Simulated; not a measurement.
# Nudged elastic band run: C2H10BN

Input:

```yaml
crystal:
  periodic: [false, false, false]
  atoms:
    - { symbol: B, position_ang: [0.001826, 0.254147, -0.025331] }
    - { symbol: "N", position_ang: [0.006146, 0.287317, 1.386417] }
    - { symbol: H, position_ang: [-0.843372, 0.295984, 1.948884] }
    - { symbol: H, position_ang: [0.858981, 0.316931, 1.942999] }
    - { symbol: C, position_ang: [1.385542, 0.245651, -0.80736] }
    - { symbol: H, position_ang: [1.484095, -0.676865, -1.41051] }
    - { symbol: H, position_ang: [1.436563, 1.079814, -1.531987] }
    - { symbol: H, position_ang: [2.276566, 0.312748, -0.15747] }
    - { symbol: C, position_ang: [-1.386804, 0.216631, -0.797852] }
    - { symbol: H, position_ang: [-1.455608, -0.68438, -1.43682] }
    - { symbol: H, position_ang: [-2.274367, 0.225534, -0.139597] }
    - { symbol: H, position_ang: [-1.475619, 1.076588, -1.488766] }
    - { symbol: H, position_ang: [0.05484, -3.128043, 1.89042] }
    - { symbol: H, position_ang: [0.04481, -2.397558, 1.705875] }
basis:
  gaussian: { orbitals: "6-31G*" }
hamiltonian:
  xc: pbe
  dispersion: d4
neb:
  order_check: false
  images: 3
  f_tol: 0.05
  max_iterations: 60
  climbing: false
  final_atoms:
    - { symbol: B, position_ang: [0.10210502, -0.64836761, -0.05145151] }
    - { symbol: "N", position_ang: [-0.02641742, -0.26865833, 1.5770693] }
    - { symbol: H, position_ang: [-0.22420584, 0.73425642, 1.70498704] }
    - { symbol: H, position_ang: [0.84505603, -0.48057317, 2.07981979] }
    - { symbol: C, position_ang: [1.34521305, 0.2339414, -0.60042753] }
    - { symbol: H, position_ang: [1.51735492, 0.01336004, -1.67000435] }
    - { symbol: H, position_ang: [1.17082118, 1.32947815, -0.54048989] }
    - { symbol: H, position_ang: [2.30887333, 0.02988831, -0.09028312] }
    - { symbol: C, position_ang: [-1.34118147, -0.28464283, -0.69158439] }
    - { symbol: H, position_ang: [-2.19100149, -0.83883565, -0.24302759] }
    - { symbol: H, position_ang: [-1.59095518, 0.79633093, -0.63413244] }
    - { symbol: H, position_ang: [-1.34864244, -0.53985036, -1.76727088] }
    - { symbol: H, position_ang: [0.33418211, -1.85631629, -0.01876376] }
    - { symbol: H, position_ang: [-0.7876028, -0.79551199, 2.02446131] }
  initial_path:
    images:
      - { positions_ang: [[0.001826, 0.254147, -0.025331], [0.006146, 0.287317, 1.386417], [-0.843372, 0.295984, 1.948884], [0.858981, 0.316931, 1.942999], [1.385542, 0.245651, -0.80736], [1.484095, -0.676865, -1.41051], [1.436563, 1.079814, -1.531987], [2.276566, 0.312748, -0.15747], [-1.386804, 0.216631, -0.797852], [-1.455608, -0.68438, -1.43682], [-2.274367, 0.225534, -0.139597], [-1.475619, 1.076588, -1.488766], [0.05484, -3.128043, 1.89042], [0.04481, -2.397558, 1.705875]] }
      - { positions_ang: [[0.00022405, 0.1303418, -0.00357344], [0.00363475, 0.05492795, 1.64783462], [-0.85832313, -0.1044949, 2.17996485], [0.86794888, 0.18216562, 2.20273735], [1.38433816, 0.16970338, -0.79314975], [1.60192842, -0.8027826, -1.23019094], [1.33919442, 0.88643081, -1.61722299], [2.21316313, 0.44508213, -0.14788451], [-1.38740028, 0.14544693, -0.78751132], [-1.69851594, -0.78117849, -1.03781368], [-2.13612542, 0.57075754, -0.26361036], [-1.33185425, 0.65420762, -1.67316002], [0.0630907, -2.28624476, 1.11967436], [0.05229551, -1.83986403, 1.48280783]] }
      - { positions_ang: [[-0.00137789, 0.0065366, 0.01818413], [0.00112349, -0.1774611, 1.90925223], [-0.87327426, -0.5049738, 2.4110457], [0.87691676, 0.04740024, 2.46247571], [1.38313433, 0.09375577, -0.77893951], [1.71976185, -0.92870019, -1.04987189], [1.24182584, 0.69304761, -1.70245897], [2.14976025, 0.57741626, -0.13829902], [-1.38799655, 0.07426286, -0.77717065], [-1.94142388, -0.87797698, -0.63880736], [-1.99788385, 0.91598108, -0.38762371], [-1.1880895, 0.23182724, -1.85755403], [0.0713414, -1.44444652, 0.34892871], [0.05978101, -1.28217007, 1.25974065]] }
      - { positions_ang: [[0.05036356, -0.32091551, -0.01663369], [-0.01264696, -0.22305972, 1.74316077], [-0.54874005, 0.11464131, 2.05801637], [0.8609864, -0.21658646, 2.27114775], [1.36417369, 0.16384858, -0.68968352], [1.61855839, -0.45767008, -1.35993812], [1.20632351, 1.01126288, -1.12147443], [2.22931679, 0.30365228, -0.11429107], [-1.36458901, -0.10518999, -0.73437752], [-2.06621269, -0.85840632, -0.44091748], [-1.79441952, 0.85615601, -0.51087807], [-1.26836597, -0.15401156, -1.81241246], [0.20276176, -1.65038141, 0.16508248], [-0.3639109, -1.03884103, 1.64210098]] }
      - { positions_ang: [[0.10210502, -0.64836761, -0.05145151], [-0.02641742, -0.26865833, 1.5770693], [-0.22420584, 0.73425642, 1.70498704], [0.84505603, -0.48057317, 2.07981979], [1.34521305, 0.2339414, -0.60042753], [1.51735492, 0.01336004, -1.67000435], [1.17082118, 1.32947815, -0.54048989], [2.30887333, 0.02988831, -0.09028312], [-1.34118147, -0.28464283, -0.69158439], [-2.19100149, -0.83883565, -0.24302759], [-1.59095518, 0.79633093, -0.63413244], [-1.34864244, -0.53985036, -1.76727088], [0.33418211, -1.85631629, -0.01876376], [-0.7876028, -0.79551199, 2.02446131]] }
```

Command:

```bash
$ dft run input.yaml --threads 1 --pin off --max-ram 2048MiB --backend cpu --events-out ev --progress --plain --runs-dir out
```

Output, in part (warnings, iteration lines, the closing report on the highest movable image, with atoms numbered from 0):

```
NEB end point (image 0): max|allowed force component| = 2.170e-2 eV/Å (the criterion of neb.relax_end_points is 1.000e-2)
NEB end point (image 4): max|allowed force component| = 1.707e-3 eV/Å (the criterion of neb.relax_end_points is 1.000e-2)
NEB iter   1: max|band force component| = 3.235e1 eV/Å  barrier→ = 7.5224 eV  barrier← = 7.2994 eV  Δτ_max = 0.1973 Å  (134 SCF iters)
NEB iter   2: max|band force component| = 5.699e0 eV/Å  barrier→ = 2.3858 eV  barrier← = 2.1628 eV  Δτ_max = 0.2000 Å  (89 SCF iters)
NEB iter   3: max|band force component| = 3.330e0 eV/Å  barrier→ = 1.9860 eV  barrier← = 1.7629 eV  Δτ_max = 0.1998 Å  (81 SCF iters)
NEB iter   4: max|band force component| = 1.080e0 eV/Å  barrier→ = 1.7912 eV  barrier← = 1.5681 eV  Δτ_max = 0.1979 Å  (81 SCF iters)
NEB iter   5: max|band force component| = 1.442e0 eV/Å  barrier→ = 1.5322 eV  barrier← = 1.3092 eV  Δτ_max = 0.0998 Å  (83 SCF iters)
NEB iter   6: max|band force component| = 1.150e0 eV/Å  barrier→ = 1.2200 eV  barrier← = 0.9970 eV  Δτ_max = 0.1003 Å  (82 SCF iters)
NEB iter   7: max|band force component| = 1.054e0 eV/Å  barrier→ = 1.0014 eV  barrier← = 0.7784 eV  Δτ_max = 0.0500 Å  (83 SCF iters)
NEB iter   8: max|band force component| = 1.075e0 eV/Å  barrier→ = 0.8853 eV  barrier← = 0.6623 eV  Δτ_max = 0.1000 Å  (83 SCF iters)
NEB iter   9: max|band force component| = 9.945e-1 eV/Å  barrier→ = 0.7123 eV  barrier← = 0.4893 eV  Δτ_max = 0.1979 Å  (81 SCF iters)
NEB iter  10: max|band force component| = 7.007e-1 eV/Å  barrier→ = 0.5022 eV  barrier← = 0.2791 eV  Δτ_max = 0.1973 Å  (77 SCF iters)
NEB iter  11: max|band force component| = 3.028e-1 eV/Å  barrier→ = 0.4092 eV  barrier← = 0.1862 eV  Δτ_max = 0.1937 Å  (78 SCF iters)
NEB iter  12: max|band force component| = 3.133e-1 eV/Å  barrier→ = 0.4063 eV  barrier← = 0.1833 eV  Δτ_max = 0.0980 Å  (78 SCF iters)
NEB iter  13: max|band force component| = 2.351e-1 eV/Å  barrier→ = 0.3932 eV  barrier← = 0.1702 eV  Δτ_max = 0.0977 Å  (80 SCF iters)
NEB iter  14: max|band force component| = 1.535e-1 eV/Å  barrier→ = 0.3775 eV  barrier← = 0.1545 eV  Δτ_max = 0.0975 Å  (80 SCF iters)
NEB iter  15: max|band force component| = 1.678e-1 eV/Å  barrier→ = 0.3629 eV  barrier← = 0.1399 eV  Δτ_max = 0.0490 Å  (81 SCF iters)
NEB iter  16: max|band force component| = 1.572e-1 eV/Å  barrier→ = 0.3549 eV  barrier← = 0.1319 eV  Δτ_max = 0.0490 Å  (81 SCF iters)
NEB iter  17: max|band force component| = 1.045e-1 eV/Å  barrier→ = 0.3476 eV  barrier← = 0.1246 eV  Δτ_max = 0.0490 Å  (82 SCF iters)
NEB iter  18: max|band force component| = 7.938e-2 eV/Å  barrier→ = 0.3421 eV  barrier← = 0.1191 eV  Δτ_max = 0.0980 Å  (80 SCF iters)
NEB iter  19: max|band force component| = 1.689e-1 eV/Å  barrier→ = 0.3420 eV  barrier← = 0.1189 eV  Δτ_max = 0.0491 Å  (81 SCF iters)
NEB iter  20: max|band force component| = 2.228e-1 eV/Å  barrier→ = 0.3448 eV  barrier← = 0.1217 eV  Δτ_max = 0.0245 Å  (82 SCF iters)
NEB iter  21: max|band force component| = 1.587e-1 eV/Å  barrier→ = 0.3435 eV  barrier← = 0.1205 eV  Δτ_max = 0.0467 Å  (83 SCF iters)
NEB iter  22: max|band force component| = 1.078e-1 eV/Å  barrier→ = 0.3372 eV  barrier← = 0.1141 eV  Δτ_max = 0.0987 Å  (84 SCF iters)
NEB iter  23: max|band force component| = 4.970e-2 eV/Å  barrier→ = 0.3265 eV  barrier← = 0.1035 eV  Δτ_max = 0.0000 Å  (164 SCF iters)
Total energy: -4397.65094888 eV, -161.6106915363 hartree
Atom 0 at    -0.057371    -0.629142    -0.110620 Å, force     0.026311     0.009486    -0.003228 eV/Å
Atom 1 at     0.042108    -0.457588     1.556894 Å, force     0.020054     0.004165    -0.008043 eV/Å
Atom 2 at    -0.828662    -0.745974     2.020550 Å, force    -0.014554    -0.000010    -0.002218 eV/Å
Atom 3 at     0.235831     0.516410     1.832196 Å, force    -0.029572     0.004272    -0.030605 eV/Å
Atom 4 at     1.370303    -0.104884    -0.670950 Å, force     0.008990    -0.052112     0.019509 eV/Å
Atom 5 at     2.249963    -0.644509    -0.261800 Å, force    -0.008430     0.009986    -0.012214 eV/Å
Atom 6 at     1.413045    -0.246526    -1.767177 Å, force    -0.004719     0.024673     0.016018 eV/Å
Atom 7 at     1.538997     0.978319    -0.492680 Å, force     0.006724     0.008585    -0.016926 eV/Å
Atom 8 at    -1.357022     0.238608    -0.585501 Å, force    -0.022037     0.017272    -0.026334 eV/Å
Atom 9 at    -2.104375    -0.381675    -1.112105 Å, force    -0.003424     0.007633    -0.005914 eV/Å
Atom 10 at    -1.910879     0.729579     0.243595 Å, force    -0.014401    -0.005146     0.018056 eV/Å
Atom 11 at    -1.082923     1.055880    -1.279394 Å, force     0.005118     0.006506     0.003718 eV/Å
Atom 12 at    -0.199218    -1.845753    -0.221785 Å, force    -0.005734    -0.011856     0.016011 eV/Å
Atom 13 at     0.803801    -1.038246     1.927680 Å, force     0.035677    -0.023454     0.032169 eV/Å
Dipole moment:     0.055027     0.098095     1.024715 e Å
```

The run converged. No image climbed, so the highest image needn't sit at the top of the path. A band with more images between the same ends climbed to 1.68 eV, so this one has probably stepped over the top. So few images can step over the top or miss a turn of the path. The orbitals stay closed-shell, which can raise the energy where a bond breaks towards radicals; this wasn't checked here.

Final band (atoms are numbered from 1 in the order of the input):

```csv
image,path coordinate (Å),energy (kcal/mol),H13–H14 (Å),B1–H13 (Å),N2–H14 (Å)
0,0.00,0.0,0.75,3.89,2.70
1,3.05,0.6,0.75,3.33,2.51
2,6.10,7.5,2.51,1.23,1.03
3,9.16,5.3,2.51,1.23,1.03
4,12.22,5.1,2.56,1.23,1.03
```

Run time: 3.5 min on 1 thread of Arm Neoverse V1, with other jobs on the host, peak memory 0.14 GiB.
